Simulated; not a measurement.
A geometry optimisation was started from the structure below. ReO, multiplicity 6.

```xyz
2

Re    -0.0134     0.0238    -1.0024
O      0.0134    -0.0238     1.0024
```
Charge 0, spin multiplicity 6.

Question: What does the optimisation end at, by r2SCAN/def2-TZVP with def2 ECPs, unrestricted?

Answer: After 5 energy evaluations the energy has fallen by 103.7 kJ/mol and the intended bonds are there. The end point (C∞v): minimum.

Final geometry:
```xyz
2

Re    -0.0116     0.0206    -0.8687
O      0.0116    -0.0206     0.8687
```

No other multiplicity that converged ends lower. At the end point <S²> = 8.77. Spin–orbit coupling is left out, which matters for heavy atoms. Bonds are judged by distance (1.2 times the sum of covalent radii, 1.32 for bridging hydrogen, 1.5 where pieces are held stiffly; atoms across a flat four-ring of two O, N, S or halogen bridges, and doubly bridged s-block atoms, are not joined).
